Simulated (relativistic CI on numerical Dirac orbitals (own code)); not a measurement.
**Line list: Electric-dipole lines, Pu⁷⁺**

Calculated at this level of theory: Dirac-Coulomb-Breit CI, KLI orbitals optimised for each configuration, model QED, unscaled Slater integrals (own radial code, finite nucleus).

Configuration list (outside the closed core [Xe] 4f14 5d10): 5f3 6s2 6p4, 5f 6s2 6p6, 5f5 6s2 6p2, 5f2 6s2 6p5, 5f 6s2 6p4 6d2, 5f3 6s 6p5, 5f2 6s2 6p4 6d, 5f 6s2 6p5 6d, 5f3 6p6, 5f2 6s2 6p4 7s, 5f 6s2 6p5 7s, 5f2 6s 6p6, 5f2 6s2 6p4 5g, 5f 6s2 6p5 7p, 5f 6s2 6p4 7s2, 5f 6s2 6p5 6f, 5f 6s2 6p5 5g. The list is cut by size and lacks configurations that can hold low levels.

```csv
λ vac (Å),Lower,Upper,A (s⁻¹),gf,Branching (%)
374.35,5f 6s2 6p6 2F°_5/2 [1],5f 6s2 6p5 6d 2F_5/2 [392],5.08e+08,6.40e-02,25.3
375.58,5f 6s2 6p6 2F°_5/2 [1],5f 6s2 6p5 6d 2F_7/2 [389],4.33e+08,7.33e-02,24.0
571.40,5f2 6s2 6p5 2H°_11/2 [22],5f 6s2 6p5 6d 2G_9/2 [385],1.29e+09,6.31e-01,63.6
572.09,5f2 6s2 6p5 2I°_11/2 [5],5f 6s2 6p5 6d 4H_9/2 [321],1.02e+09,5.01e-01,78.3
573.34,5f2 6s2 6p5 4I°_13/2 [11],5f 6s2 6p5 6d 4H_11/2 [336],1.38e+09,8.14e-01,78.4
574.63,5f2 6s2 6p5 4I°_15/2 [16],5f 6s2 6p5 6d 4H_13/2 [356],1.69e+09,1.17e+00,81.6
575.29,5f2 6s2 6p5 4H°_11/2 [19],5f 6s2 6p5 6d 2H_9/2 [365],1.24e+09,6.14e-01,70.3
576.03,5f2 6s2 6p5 4I°_15/2 [16],5f 6s2 6p5 6d 4I_15/2 [354],3.57e+08,2.84e-01,93.4
577.28,5f2 6s2 6p5 4H°_13/2 [26],5f 6s2 6p5 6d 4G_11/2 [399],1.12e+09,6.72e-01,68.1
577.51,5f2 6s2 6p5 4G°_11/2 [13],5f 6s2 6p5 6d 2H_9/2 [340],3.22e+08,1.61e-01,53.5
579.00,5f2 6s2 6p5 4G°_9/2 [6],5f 6s2 6p5 6d 4F_7/2 [319],1.02e+09,4.12e-01,69.6
579.15,5f2 6s2 6p5 4G°_7/2 [4],5f 6s2 6p5 6d 4F_5/2 [310],9.60e+08,2.90e-01,73.8
579.26,5f2 6s2 6p5 2H°_9/2 [10],5f 6s2 6p5 6d 2G_7/2 [325],9.99e+08,4.02e-01,61.7
579.35,5f2 6s2 6p5 4G°_5/2 [3],5f 6s2 6p5 6d 4F_3/2 [298],1.49e+09,2.99e-01,92.9
579.69,5f2 6s2 6p5 4D°_7/2 [12],5f 6s2 6p5 6d 4D_5/2 [332],4.99e+08,1.51e-01,39.4
581.37,5f2 6s2 6p5 2I°_11/2 [5],5f 6s2 6p5 6d 4G_9/2 [316],2.30e+08,1.17e-01,28.7
582.20,5f2 6s2 6p5 4G°_11/2 [13],5f 6s2 6p5 6d 4F_9/2 [335],1.01e+09,5.12e-01,69.1
583.01,5f2 6s2 6p5 4G°_7/2 [15],5f 6s2 6p5 6d 2D_5/2 [339],5.84e+08,1.79e-01,40.5
583.87,5f2 6s2 6p5 4I°_13/2 [11],5f 6s2 6p5 6d 4I_13/2 [328],3.05e+08,2.18e-01,89.0
586.88,5f2 6s2 6p5 4G°_7/2 [4],5f 6s2 6p5 6d 4F_5/2 [305],4.39e+08,1.36e-01,37.6
587.29,5f2 6s2 6p5 4F°_9/2 [18],5f 6s2 6p5 6d 4D_7/2 [347],9.04e+08,3.74e-01,55.9
587.40,5f2 6s2 6p5 4G°_9/2 [6],5f 6s2 6p5 6d 4G_9/2 [316],3.90e+08,2.02e-01,48.6
588.73,5f2 6s2 6p5 2G°_7/2 [17],5f 6s2 6p5 6d 2F_5/2 [341],7.36e+08,2.30e-01,45.2
591.15,5f2 6s2 6p5 4G°_9/2 [6],5f 6s2 6p5 6d 4G_7/2 [312],3.49e+08,1.46e-01,37.5
591.71,5f2 6s2 6p5 2H°_9/2 [10],5f 6s2 6p5 6d 2G_9/2 [317],3.59e+08,1.88e-01,59.9
591.72,5f2 6s2 6p5 2I°_11/2 [5],5f 6s2 6p5 6d 2H_11/2 [311],2.72e+08,1.71e-01,78.6
595.34,5f2 6s2 6p5 4G°_7/2 [4],5f 6s2 6p5 6d 4G_7/2 [300],3.64e+08,1.55e-01,65.3
595.75,5f2 6s2 6p5 4G°_11/2 [13],5f 6s2 6p5 6d 2H_11/2 [324],3.58e+08,2.28e-01,66.5
602.08,5f2 6s2 6p5 4G°_5/2 [3],5f 6s2 6p5 6d 4G_5/2 [293],3.84e+08,1.25e-01,82.4
612.53,5f2 6s2 6p5 4D°_3/2 [7],5f 6s2 6p5 6d 4F_5/2 [305],3.69e+08,1.25e-01,31.6
```

Terms are leading LS components. Brackets give the number of a level in order of energy, since labels repeat. The list gives strong lines, with weight on those to low levels, without lines whose two gauges differ by over a factor of 2.5, among the lowest 400 of 9891 levels, so that lines to higher ones, which can be the strongest, are missing. Levels whose partners in the same complex of configurations lie outside the list can be far off, and so can their lines. Rates are taken at the computed energies, electric ones in the length gauge.

At this charge configurations can still be misplaced by up to about 7 % of their energy. Levels and lines within the n = 5 or 6 shells can be off by up to 10 % or somewhat more, and those that change n by about 2 %, since core polarisation is missing. Levels that differ in their count of f electrons can be misplaced by several ten thousand cm⁻¹, since the correlation energy of f electrons is missing or only estimated; rates across such gaps can be off by orders of magnitude. The computed lowest level isn't the tabulated ground level, which NIST ASD gives as 5f3 6p4 °.

LS names give the leading component of a level, which can be under half, so a name can repeat, a term be missing and a line seem to break the LS rules.

Timing: the calculation behind this took 16 s of wall time on one thread (processor not recorded).
